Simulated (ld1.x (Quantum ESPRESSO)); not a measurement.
# Pseudopotential generation for silver (Ag): ultrasoft, PBE, scalar-relativistic.

The input file (ld1.x (Quantum ESPRESSO) 7.5):

```
&input
   title='Ag', zed=47., rel=1, dft='PBE', iswitch=3,
   config='[Kr] 4d10 5s0.5 5p0.5',
   nld=3, rlderiv=2.20, eminld=-9.0, emaxld=5.0, deld=0.04
 /
 &inputp
   pseudotype=3, tm=.true., lloc=-1, rcloc=1.70,
   nlcc=.false.,
   which_augfun='PSQ', rmatch_augfun=1.30,
   file_pseudopw='Ag.UPF', file_wfcaegen='ae.wfc', file_wfcncgen='nc.wfc', file_beta='beta', file_chi='chi', file_wfcusgen='us.wfc'
 /
6
4S  1  0   2.00   0.00  1.20  1.55  0.0
5S  2  0   0.50   0.00  1.20  1.55  0.0
4P  2  1   6.00   0.00  1.60  1.90  0.0
5P  3  1   0.50   0.00  1.60  1.90  0.0
4D  3  2  10.00   0.00  1.75  2.00  0.0
4D  3  2   0.00  -0.05  1.75  2.00  0.0
 &test
   configts(1)='4s2 4p6 4d10 5s0.5 5p0.5'
 /
```

Command:

```bash
ld1.x < Ag.in > Ag.out
```

Resulting log (shortened: banner, matrices, multipoles, cross overlaps and the repeated all-electron block are left out):

```
[... start of the log left out ...]
     s(1S/1S) =  1.000000  <r> =   0.0311  <r2> =    0.0013  r(max) =   0.0202
     s(2S/2S) =  1.000000  <r> =   0.1349  <r2> =    0.0215  r(max) =   0.1136
     s(2P/2P) =  1.000000  <r> =   0.1177  <r2> =    0.0169  r(max) =   0.0907
     s(3S/3S) =  1.000000  <r> =   0.3685  <r2> =    0.1554  r(max) =   0.3328
     s(3P/3P) =  1.000000  <r> =   0.3676  <r2> =    0.1569  r(max) =   0.3246
     s(4S/4S) =  1.000000  <r> =   0.9122  <r2> =    0.9434  r(max) =   0.8186
     s(4P/4P) =  1.000000  <r> =   1.0012  <r2> =    1.1502  r(max) =   0.8824
     s(3D/3D) =  1.000000  <r> =   0.3458  <r2> =    0.1425  r(max) =   0.2725
     s(4D/4D) =  1.000000  <r> =   1.4089  <r2> =    2.4645  r(max) =   1.0381
     s(5S/5S) =  1.000000  <r> =   3.0983  <r2> =   11.1866  r(max) =   2.4592
     s(5P/5P) =  1.000000  <r> =   5.1060  <r2> =   31.7268  r(max) =   3.6688

     ------------------------ End of All-electron run ------------------------

     --------------------- Generating US pseudopotential ---------------------

      Generating local potential from pseudized AE potential:
      Matching radius rcloc =   1.7000

      Local pseudo, rcloc= 1.690 Estimated cut-off energy=     8.85 Ry
      Wfc-us  4S rcutus= 1.568  Estimated cut-off energy=    22.74 Ry
      Wfc-us  5S rcutus= 1.568  Estimated cut-off energy=    46.12 Ry
      Wfc-us  4P rcutus= 1.915  Estimated cut-off energy=    23.99 Ry
      Wfc-us  5P rcutus= 1.915  Estimated cut-off energy=    44.91 Ry
      Wfc-us  4D rcutus= 2.013  Estimated cut-off energy=    29.04 Ry
      Wfc-us  4D rcutus= 2.013  Estimated cut-off energy=    36.47 Ry

     Q pseudized with Bessel functions
     Expected ecutrho=     226.6370 due to l1=  2   l2=  2

 %%%%%%%%%%%%%%%%%%%%%%%%%%%%%%%%%%%%%%%%%%%%%%%%%%%%%%%%%%%%%%%%%%%%%%%%%%%%%%
     Error in routine chargeps (1):
     negative rho
 %%%%%%%%%%%%%%%%%%%%%%%%%%%%%%%%%%%%%%%%%%%%%%%%%%%%%%%%%%%%%%%%%%%%%%%%%%%%%%

     stopping ...
```

The run stopped because the spherical valence density built from the smooth waves and the augmentation charge turned negative at some radius.

The run took about 0.12 s on one core of a shared server CPU.
